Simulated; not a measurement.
One start relaxed at several levels (unnamed code in def2-TZVP with def2 ECPs; PBE unrestricted, r2SCAN unrestricted, B3LYP (VWN5) unrestricted, PBE0 unrestricted): [MoF5]+, multiplicity 1.

```xyz
6

Mo     0.0114    -0.0073    -0.0147
F      1.1032    -0.6956     1.0619
F     -1.1358     0.6711    -1.0323
F      0.1993     1.5550     0.7928
F      1.0201    -0.4188    -1.3736
F     -1.1982    -1.1045     0.5660
```
Charge +1, spin multiplicity 1.

Bonds are judged by distance (1.2 times the sum of covalent radii, 1.32 for bridging hydrogen, 1.5 where pieces are held stiffly; atoms across a flat four-ring of two O, N, S or halogen bridges, and doubly bridged s-block atoms, are not joined).

| level | first stationary point | lowering from it (kcal/mol) | final structure | point group | F–Mo bonds (Å) | lowest mode (cm⁻¹) | rough cost (core-s, shared machine) |
|---|---|---|---|---|---|---|---|
| PBE | minimum | 0.0 | same bonds, trigonal bipyramidal | D3h | 1.782 to 1.814 | 101 | 200 |
| r2SCAN | minimum | 0.0 | same bonds, trigonal bipyramidal | D3h | 1.767 to 1.798 | 97 | 300 |
| B3LYP (VWN5) | minimum | 0.0 | same bonds, trigonal bipyramidal | D3h | 1.770 to 1.800 | 99 | 300 |
| PBE0 | minimum | 0.0 | same bonds, trigonal bipyramidal | D3h | 1.755 to 1.786 | 96 | 300 |

No other multiplicity that converged ends lower. At the end point <S²> = 0.00. Spin–orbit coupling is left out, which matters for heavy atoms.
